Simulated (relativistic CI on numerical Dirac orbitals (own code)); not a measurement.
## Electric-dipole transitions in Th31+

Calculated at this level of theory: Dirac-Coulomb-Breit CI, separate exchange-only KLI orbitals for each configuration, QED by a radiative potential, unscaled Slater integrals (own radial code, finite nucleus).

Configurations in the expansion (outside the closed core [Ar] 3d10): 4s²4p⁶4d¹⁰4f¹³, 4s²4p⁶4d¹⁰4f¹²5s, 4s²4p⁶4d⁹4f¹⁴, 4s²4p⁶4d¹⁰4f¹¹5s², 4s²4p⁶4d¹⁰4f¹²5p, 4s²4p⁶4d¹⁰4f¹¹5s5p, 4s²4p⁶4d¹⁰4f¹¹5p², 4s²4p⁶4d¹⁰4f¹²5d, 4s²4p⁶4d¹⁰4f¹¹5s5d, 4s²4p⁵4d¹⁰4f¹⁴, 4s²4p⁶4d⁹4f¹²5s², 4s²4p⁶4d⁹4f¹³5s, 4s²4p⁶4d¹⁰4f¹¹5p5d, 4s²4p⁶4d¹⁰4f¹²5f, 4s²4p⁶4d⁹4f¹²5s5p, 4s²4p⁶4d¹⁰4f¹²6s, 4s4p⁶4d¹⁰4f¹⁴, 4s²4p⁶4d¹⁰4f¹¹5d², 4s²4p⁶4d⁹4f¹³5p, 4s²4p⁶4d⁸4f¹⁴5s, 4s²4p⁶4d¹⁰4f¹²6p, 4s²4p⁶4d¹⁰4f¹²5g, 4s²4p⁶4d⁹4f¹²5p², 4s²4p⁶4d¹⁰4f¹²6d, 4s²4p⁶4d⁸4f¹⁴5p, 4s²4p⁵4d¹⁰4f¹²5s², 4s²4p⁶4d⁸4f¹³5s², 4s²4p⁶4d⁹4f¹³5d, 4s²4p⁶4d¹⁰4f¹²7s, 4s²4p⁶4d⁸4f¹⁴5d, 4s²4p⁵4d¹⁰4f¹³5s, 4s²4p⁵4d⁹4f¹⁴5s, 4s²4p⁶4d⁹4f¹³6s. Levels of other configurations are missing.

```tsv
λ vac (nm)	Lower	Upper	A (s⁻¹)	gf	Branching (%)
3.1141	4s²4p⁶4d¹⁰4f¹³ ²F°7/2 [1]	4s²4p⁶4d¹⁰4f¹²5d ²G9/2 [325]	1.25e+12	1.81e+00	68.0
3.1145	4s²4p⁶4d¹⁰4f¹³ ²F°7/2 [1]	4s²4p⁶4d¹⁰4f¹²5d ²F7/2 [324]	1.25e+12	1.45e+00	70.6
3.1161	4s²4p⁶4d¹⁰4f¹³ ²F°5/2 [2]	4s²4p⁶4d¹⁰4f¹²5d ²F5/2 [371]	1.56e+12	1.37e+00	78.1
3.3457	4s²4p⁶4d¹⁰4f¹³ ²F°5/2 [2]	4s²4p⁶4d⁹4f¹⁴ ²D3/2 [201]	3.44e+12	2.31e+00	99.7
3.6283	4s²4p⁶4d¹⁰4f¹³ ²F°7/2 [1]	4s²4p⁶4d⁹4f¹⁴ ²D5/2 [135]	2.52e+12	2.98e+00	95.7
7.3454	4s²4p⁶4d¹⁰4f¹²5p ⁴I°11/2 [33]	4s²4p⁶4d¹⁰4f¹²5d ⁴K13/2 [257]	6.48e+11	7.34e+00	94.5
7.3530	4s²4p⁶4d¹⁰4f¹²5p ²I°13/2 [28]	4s²4p⁶4d¹⁰4f¹²5d ²K15/2 [197]	6.45e+11	8.37e+00	95.2
7.3773	4s²4p⁶4d¹⁰4f¹²5p ²K°13/2 [42]	4s²4p⁶4d¹⁰4f¹²5d ²L15/2 [321]	6.88e+11	8.98e+00	95.5
9.1700	4s²4p⁶4d¹⁰4f¹²5s ²I13/2 [18]	4s²4p⁶4d¹⁰4f¹²5p ²I°13/2 [88]	2.23e+11	3.93e+00	65.3
9.2228	4s²4p⁶4d¹⁰4f¹²5s ⁴H13/2 [3]	4s²4p⁶4d¹⁰4f¹²5p ⁴H°13/2 [55]	2.09e+11	3.72e+00	63.5
9.2336	4s²4p⁶4d¹⁰4f¹²5s ²H11/2 [4]	4s²4p⁶4d¹⁰4f¹²5p ⁴G°11/2 [58]	1.05e+11	1.60e+00	31.6
9.2529	4s²4p⁶4d¹⁰4f¹²5s ⁴F9/2 [5]	4s²4p⁶4d¹⁰4f¹²5p ⁴G°11/2 [58]	1.83e+11	2.82e+00	55.3
9.2799	4s²4p⁶4d¹⁰4f¹²5s ⁴H9/2 [9]	4s²4p⁶4d¹⁰4f¹²5p ⁴H°11/2 [66]	1.37e+11	2.12e+00	42.0
9.3000	4s²4p⁶4d¹⁰4f¹²5s ⁴P5/2 [16]	4s²4p⁶4d¹⁰4f¹²5p ⁴D°7/2 [81]	2.84e+11	2.95e+00	86.3
9.3268	4s²4p⁶4d¹⁰4f¹²5s ²H11/2 [4]	4s²4p⁶4d¹⁰4f¹²5p ⁴H°13/2 [55]	1.18e+11	2.16e+00	35.9
9.3560	4s²4p⁶4d¹⁰4f¹²5s ⁴F9/2 [5]	4s²4p⁶4d¹⁰4f¹²5p ²G°9/2 [54]	1.69e+11	2.22e+00	53.7
9.3672	4s²4p⁶4d¹⁰4f¹²5s ²G7/2 [6]	4s²4p⁶4d¹⁰4f¹²5p ²F°5/2 [57]	2.90e+11	2.29e+00	93.7
9.3782	4s²4p⁶4d¹⁰4f¹²5s ⁴H9/2 [9]	4s²4p⁶4d¹⁰4f¹²5p ⁴G°9/2 [65]	1.62e+11	2.14e+00	52.3
9.3821	4s²4p⁶4d¹⁰4f¹²5s ²G9/2 [12]	4s²4p⁶4d¹⁰4f¹²5p ²I°11/2 [68]	2.18e+11	3.45e+00	67.4
9.4026	4s²4p⁶4d¹⁰4f¹²5s ²G7/2 [6]	4s²4p⁶4d¹⁰4f¹²5p ²F°7/2 [56]	2.03e+11	2.15e+00	66.1
9.4277	4s²4p⁶4d¹⁰4f¹²5s ⁴H13/2 [3]	4s²4p⁶4d¹⁰4f¹²5p ⁴I°15/2 [51]	3.16e+11	6.74e+00	100.0
9.4395	4s²4p⁶4d¹⁰4f¹²5s ⁴H11/2 [10]	4s²4p⁶4d¹⁰4f¹²5p ⁴I°13/2 [63]	3.10e+11	5.81e+00	98.3
9.4467	4s²4p⁶4d¹⁰4f¹²5s ²H11/2 [4]	4s²4p⁶4d¹⁰4f¹²5p ⁴G°11/2 [53]	1.32e+11	2.12e+00	42.5
9.4518	4s²4p⁶4d¹⁰4f¹²5s ²H11/2 [4]	4s²4p⁶4d¹⁰4f¹²5p ²G°9/2 [52]	2.72e+11	3.64e+00	90.8
9.4670	4s²4p⁶4d¹⁰4f¹²5s ⁴F9/2 [5]	4s²4p⁶4d¹⁰4f¹²5p ⁴G°11/2 [53]	1.38e+11	2.23e+00	44.6
9.5018	4s²4p⁶4d¹⁰4f¹²5s ²I13/2 [18]	4s²4p⁶4d¹⁰4f¹²5p ²K°15/2 [79]	3.10e+11	6.71e+00	100.0
9.5432	4s²4p⁶4d¹⁰4f¹²5s ²I11/2 [19]	4s²4p⁶4d¹⁰4f¹²5p ²H°9/2 [77]	2.73e+11	3.72e+00	92.6
10.753	4s²4p⁶4d¹⁰4f¹²5p ⁴I°15/2 [51]	4s²4p⁶4d¹⁰4f¹²5d ⁴K17/2 [276]	3.05e+11	9.50e+00	99.9
18.977	4s²4p⁶4d¹⁰4f¹²5s ⁴H13/2 [3]	4s²4p⁶4d¹⁰4f¹²5p ⁴G°11/2 [27]	2.77e+10	1.79e+00	75.9
19.123	4s²4p⁶4d¹⁰4f¹²5s ²H11/2 [4]	4s²4p⁶4d¹⁰4f¹²5p ²I°13/2 [28]	2.31e+10	1.77e+00	61.1
```

Terms are leading LS components. Brackets give the number of a level in order of energy, since labels repeat. The list gives strong lines, with weight on those to low levels, without lines whose two gauges differ by over a factor of 2.5, among the lowest 400 of 9996 levels, so that lines to higher ones, which can be the strongest, are missing. Levels whose partners in the same complex of configurations lie outside the list can be far off, and so can their lines. Rates are taken at the computed energies, electric ones in the length gauge.

At this charge energies of transitions that change n are usually good to better than 1 %, and those within a shell (Δn = 0) to a few per cent.

Q: From the table, what is the radiative lifetime of 4s²4p⁶4d¹⁰4f¹²5p ⁴H°13/2?

A: The listed rates from this level add up to about 3.27e+11 s⁻¹, 99 % of its decay; with all channels τ = 3.04e-12 s.

LS names give the leading component of a level, which can be under half, so a name can repeat, a term be missing and a line seem to break the LS rules.

Cost: the calculation behind this needed 13 s on one thread (processor not recorded).
